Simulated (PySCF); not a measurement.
Two species compared at the same levels of theory.

First species: C3H6O2Si.
SMILES with atom numbers: `[OH:1][SiH:2]([OH:3])[C:4]1=[CH:5][CH2:6]1` (hydrogens: H7 on O1; H8 on Si2; H9 on O3; H10 on C5; H11, H12 on C6)

Structure used (GFN2-xTB), in Å, numbered top down from 1:
```xyz
12
C3H6O2Si angstrom
O     -2.3057   -0.4989   -0.1120
Si    -1.1223    0.3810    0.5530
O     -1.0732   -0.0435    2.1301
C      0.5347    0.0448   -0.2324
C      1.8136   -0.2189   -0.1835
C      1.2794   -0.0048   -1.5534
H     -2.5128   -1.3653    0.2283
H     -1.5217    1.7659    0.3524
H     -0.4085    0.3121    2.7105
H      2.6910   -0.4427    0.3733
H      1.4956    0.9204   -2.0767
H      1.1312   -0.8508   -2.2156
```

Second species: 2-fluorophenol, C₆H₅FO.
SMILES: `OC1=CC=CC=C1F`

Levels: PBE0/pcSseg-1 for dipole moment, HOMO energy, LUMO energy and HOMO–LUMO gap; GFN2-xTB for rotational constant A and rotational constant C. Geometries: GFN2-xTB. All species are isolated and taken at one optimised geometry, non-relativistic unless stated; the electronic structure was computed with PySCF and density fitting.

Dipoles, sizes and rotational constants follow the conformer. The torsions of the flexible species, by atom-mapped SMILES:
- `[OH:1][SiH:2]([OH:3])[C:4]1=[CH:5][CH2:6]1`: O1–Si2–C4–C5 -132°, H–O1–Si2–O3 -30°, H–O3–Si2–O1 176°
- `[OH:1][c:2]1[cH:3][cH:4][cH:5][cH:6][c:7]1[F:8]`: H–O1–C2–C3 180°

Values for the first species:

- Dipole moment: 2.23 D
- HOMO energy: -7.33 eV
- LUMO energy: -0.62 eV
- HOMO–LUMO gap: 6.71 eV
- Rotational constant A: 5.462 GHz
- Rotational constant C: 1.540 GHz

Problem. Estimate the same properties for the second species, and the change in each.

Solution. 
| property | first | second | second less first |
| --- | --- | --- | --- |
| dipole moment | 2.23 D | 0.73 D | -1.50 D |
| HOMO energy | -7.33 eV | -6.77 eV | +0.56 eV |
| LUMO energy | -0.62 eV | -0.36 eV | +0.26 eV |
| HOMO–LUMO gap | 6.71 eV | 6.41 eV | -0.30 eV |
| rotational constant A | 5.462 GHz | 3.344 GHz | -2.118 GHz |
| rotational constant C | 1.540 GHz | 1.344 GHz | -0.196 GHz |

On the first: The dipole equals about 7.4 × 10⁻³⁰ C·m (1 D = 3.33564 × 10⁻³⁰ C·m).

On the second: A dipole of 0.73 D is allowed in Cs, and pure rotational transitions are dipole-allowed. The dipole matches unit charges of opposite sign 0.15 Å apart (1 e·Å = 4.8032 D).

Of two timed runs behind this (PBE0/pcSseg-1 NMR shielding; inputs of 12 to 13 atoms), the shorter needed 11 s of wall time and the longer 22 s, on one thread of AMD EPYC 9B45 or Arm Neoverse V1. The hosts were shared with other jobs, which can slow a run.
